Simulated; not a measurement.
Program: an electronic-structure code.

Input file:

```yaml
crystal:
  lattice:
    - [5.43058, 0.0, 0.0]
    - [2.71529, 4.70302, 0.0]
    - [0.0, 0.0, 15.43405]
  atoms:
    - { symbol: Ir, position: [0.1666667, 0.1666667, 0.0647918] }
    - { symbol: Ir, position: [0.6666667, 0.1666667, 0.0647918] }
    - { symbol: Ir, position: [0.1666667, 0.6666667, 0.0647918] }
    - { symbol: Ir, position: [0.6666667, 0.6666667, 0.0647918] }
    - { symbol: Ir, position: [-0.16649523, 0.33298898, 0.20688484] }
    - { symbol: Ir, position: [0.33333113, 0.33333264, 0.20549998] }
    - { symbol: Ir, position: [-0.16649294, 0.83350622, 0.20689092] }
    - { symbol: Ir, position: [0.33299141, 0.83350317, 0.20688136] }
    - { symbol: Ir, position: [1.468e-05, 2.09e-06, 0.34721434] }
    - { symbol: Ir, position: [0.49732942, 0.00536753, 0.35562208] }
    - { symbol: Ir, position: [0.00537412, 0.49732022, 0.35562285] }
    - { symbol: Ir, position: [0.49732495, 0.49731314, 0.35562598] }
    - { symbol: B, position: [0.66665412, 0.66666299, 0.4382495] }
basis:
  ecutwfc: 420.0
kpoints:
  mp_grid: { grid: [4, 4, 1] }
hamiltonian:
  xc: pbe
scf:
  occupations: { method: gaussian, width: 0.05 }
  lower_state_search: "off"
  max_iter: 93
neb:
  images: 3
  f_tol: 0.05
  max_iterations: 8
  order_check: false
  max_displacement: 0.5
  optimiser: fire
  constraints: [{ sites: [0, 1, 2, 3] }]
  final_atoms:
    - { symbol: Ir, position: [0.16666666, 0.16666666, 0.06479181] }
    - { symbol: Ir, position: [0.66666665, 0.16666667, 0.06479181] }
    - { symbol: Ir, position: [0.16666665, 0.66666669, 0.06479181] }
    - { symbol: Ir, position: [0.66666663, 0.66666669, 0.06479181] }
    - { symbol: Ir, position: [-0.16602296, 0.33397706, 0.20781162] }
    - { symbol: Ir, position: [0.33204589, 0.33397706, 0.20781162] }
    - { symbol: Ir, position: [-0.16602297, 0.83204592, 0.20781162] }
    - { symbol: Ir, position: [0.3333333, 0.83333335, 0.20464028] }
    - { symbol: Ir, position: [-0.01154855, 0.00577428, 0.35411637] }
    - { symbol: Ir, position: [0.50577426, 0.00577428, 0.35411637] }
    - { symbol: Ir, position: [-1.0e-08, 0.50000001, 0.34808811] }
    - { symbol: Ir, position: [0.50577425, 0.48845146, 0.35411637] }
    - { symbol: B, position: [0.3333333, 0.83333335, 0.43225305] }
  spring: -5.0
```

Launched with:

```bash
$ dft run input.yaml --threads 4 --pin off --max-ram 10240MiB --backend cpu --events-out ev --progress --plain --runs-dir out
```

**Question.** What happens when this is run?

**Answer.** The program refused the input.

```
Error: invalid value for `neb.spring`: must be finite and > 0; got -5 eV/Å²
```

Run time: the PBE path search behind this (13 atoms in its input) lasted 0.03 s of wall time on 4 threads of Intel Xeon Platinum 8488C (Sapphire Rapids). The host was shared, and the program was a development build.
